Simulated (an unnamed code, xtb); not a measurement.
PBE against CCSD(T) for [OH3]+, multiplicity 1. Each level is taken at its own relaxed geometries (xtb for GFN1-xTB, GFN2-xTB; the unnamed code for the rest; where no basis is named, def2-TZVP; correlated levels with the program's default frozen cores; DFT functionals carry a dispersion term only where D3 is named; B3LYP without a tag has the VWN-RPA local term).

The structure compared is the lowest at CCSD(T) among those that both levels reach and that pass the checks made (modes over 15 cm⁻¹, clear bonding, no singlet with degenerate open orbitals and, where defined, T1 under 0.022 for singlets or 0.03 for open shells and <S²> within 0.1 of the pure value). Its geometry at CCSD(T):

```xyz
4

O      0.0001     0.2101     0.0000
H     -0.4702    -0.0699     0.8144
H     -0.4702    -0.0699    -0.8144
H      0.9403    -0.0704     0.0000
```
Charge +1, spin multiplicity 1.

```
quantity                                                                        GFN1-xTB  GFN2-xTB  B3LYP/6-31G*  LDA/6-31G*    PBE  CAM-B3LYP    MP2  CCSD(T)  PBE − CCSD(T)
------------------------------------------------------------------------------  --------  --------  ------------  ----------  -----  ---------  -----  -------  -------------
D3h saddle (trigonal planar; mode on H atoms) above the C3v minimum (kcal/mol)       1.1       2.6           2.0         1.6    1.6        0.9    1.6      1.8           -0.2
mean O–H bond (Å)                                                                  0.977     0.984         0.988       0.997  0.989      0.980  0.981    0.981         +0.008
highest mode (cm⁻¹)                                                                 3459      3318          3611        3537   3567       3669   3684     3681           -114
harmonic zero-point energy (kcal/mol)                                              19.51     19.30         21.53       20.93  21.01      21.41  21.65    21.72          -0.71
```

Energy differences are electronic, without zero-point terms. The ab initio and DFT runs are restricted. Only some starts were tried; other isomers or loose complexes may lie lower. Modes are matched by rank, not by symmetry. 

CCSD(T) is a level with limits of its own, so these are differences from it and not errors. Differences are taken before rounding.
Bonds are judged by distance (1.2 times the sum of covalent radii, 1.32 for bridging hydrogen, 1.5 where pieces are held stiffly; atoms across a flat four-ring of two O, N, S or halogen bridges, and doubly bridged s-block atoms, are not joined).
